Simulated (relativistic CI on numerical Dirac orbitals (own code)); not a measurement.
# Slater and spin-orbit integrals, Fm75+

Computed by Dirac-Coulomb-Breit CI, KLI orbitals optimised for each configuration, QED by a radiative potential, unscaled Slater integrals (own radial code, finite nucleus).

Slater integrals F^k, G^k are unscaled and averaged over j, outside the closed core [Ne]; ζ comes from projecting the Hamiltonian with its Breit term on Σ l·s of the shell.

- 3s²3p⁶3d⁷: F^2(3d,3d) = 861600, F^4(3d,3d) = 556280, ζ(3d) = 928430 cm⁻¹; <r>(3d) = 0.1183, <r^2>(3d) = 0.01623 (bohr units).
- 3s²3p⁵3d⁸: ζ(3p) = 7.9309e+06, F^2(3d,3d) = 860880, F^4(3d,3d) = 555790, F^2(3p,3d) = 753000, G^1(3p,3d) = 804820, G^3(3p,3d) = 534220, ζ(3d) = 923810 cm⁻¹; <r>(3p) = 0.129, <r^2>(3p) = 0.01949, <r>(3d) = 0.1184, <r^2>(3d) = 0.01626 (bohr units).
- 3s²3p⁴3d⁹: F^2(3p,3p) = 738870, ζ(3p) = 7.9304e+06, F^2(3p,3d) = 752680, G^1(3p,3d) = 804880, G^3(3p,3d) = 534140, ζ(3d) = 919200 cm⁻¹; <r>(3p) = 0.1291, <r^2>(3p) = 0.0195, <r>(3d) = 0.1185, <r^2>(3d) = 0.01628 (bohr units).

**Question.** Give the Racah parameters of the d shell in 3s²3p⁶3d⁷.

**Answer.** B = F²/49 − 5F⁴/441 = 11277 cm⁻¹ and C = 35F⁴/441 = 44149 cm⁻¹.

Averages of the first 10 configurations, taken without configuration mixing, which lowers the lowest level and can move excited configurations by several eV; other configurations of the list can lie among them:

```csv
Configuration,Parity,States,Average energy above the lowest level (eV)
3s²3p⁶3d⁷,even,120,363.5
3s²3p⁵3d⁸,odd,270,1565.8
3s²3p⁴3d⁹,even,150,2780.4
3s3p⁶3d⁸,even,90,2939.5
3p⁶3d⁹,even,10,5532.0
3s3p⁵3d⁹,odd,120,4139.2
3s²3p⁶3d⁶4s,even,420,3916.4
3s²3p⁶3d⁶4p,odd,1260,4441.2
3s²3p⁴3d⁸4s,even,1350,6307.4
3s²3p⁶3d⁶4d,even,2100,4906.3
```

Timing: the run behind this took 1.5 s on one thread (processor not recorded).
